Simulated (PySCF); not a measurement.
CH3FSSe. Atoms are numbered in the order given.

```xyz
7

Se     0.0087     0.5005     0.7194
F     -1.7672     0.7507     0.4395
S      0.5010    -1.2095    -0.4929
C      0.8220    -0.5281    -2.1691
H     -0.1108    -0.1125    -2.5928
H      1.1613    -1.3829    -2.7884
H      1.6119     0.2449    -2.1324
```
Charge 0, spin multiplicity 1.

The structure is a stationary point at PBE-D3(BJ)/def2-SVP. One conformer was computed; it need not be the lowest.

All values below come from PySCF with CAM-B3LYP/def2-TZVP.

Atomic charges (e):

```json
[
 {"atom": "Se1", "meta-Löwdin": "0.45", "IAO": "0.47"},
 {"atom": "F2", "meta-Löwdin": "-0.48", "IAO": "…"},
 {"atom": "S3", "meta-Löwdin": "0.03", "IAO": "0.05"},
 {"atom": "C4", "meta-Löwdin": "-0.39", "IAO": "…"},
 {"atom": "H5", "meta-Löwdin": "0.14", "IAO": "…"},
 {"atom": "H6", "meta-Löwdin": "0.14", "IAO": "…"},
 {"atom": "H7", "meta-Löwdin": "0.13", "IAO": "…"}
]
```

### Question
What belongs in the gaps? (An estimate is asked for; the answer gives what the named calculation found.)

### Answer

- F2, IAO: -0.50
- C4, IAO: -0.50
- H5, IAO: 0.17
- H6, IAO: 0.16
- H7, IAO: 0.16

### Question
Give the Mayer and Wiberg (Löwdin basis) orders of the bonds. (Estimate from the structure and the level; the computed values follow.)

### Answer

```csv
bond,Mayer,Wiberg
Se1–F2,0.83,1.40
Se1–S3,1.36,1.83
S3–C4,1.01,1.46
C4–H5,0.96,0.94
C4–H6,0.95,0.93
C4–H7,0.96,0.94
```
